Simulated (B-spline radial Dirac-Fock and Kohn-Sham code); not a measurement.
## Radiative decay of the M5 hole in Th³⁺

System: Th³⁺, configuration [Rn] 5f1, inside a Watson sphere of charge -3 and radius 1.6 Å (a model of the Madelung potential; inside it an electron's potential energy is raised by 27.0 eV).

Level of theory: one-electron (LDA, Dirac) transition rates at Dirac-Fock energies; an atomic code on a B-spline grid.

```csv
line,multipole,energy (eV),width (meV),share (%)
Mζ1 (M5-N3),E1,2360.7,4.01,2.80
Mα2 (M5-N6),E1,2989.6,6.67,4.66
Mα1 (M5-N7),E1,2998.8,131,91.2
M5-O3,E1,3144.8,0.904,0.631
M5-P3,E1,3316.2,0.160,0.112
M5-O7,E1,3335.0,0.745,0.520
```

The listed lines hold 99.9 % of the radiative rate. The radiative width is 0.143 eV in the length form and 0.144 eV in the velocity form; the two differ because the transition energies are not eigenvalue differences of the potential that gave the orbitals.

Values without a named source are computed, but for edge energies of neutral atoms, which are taken from tables.
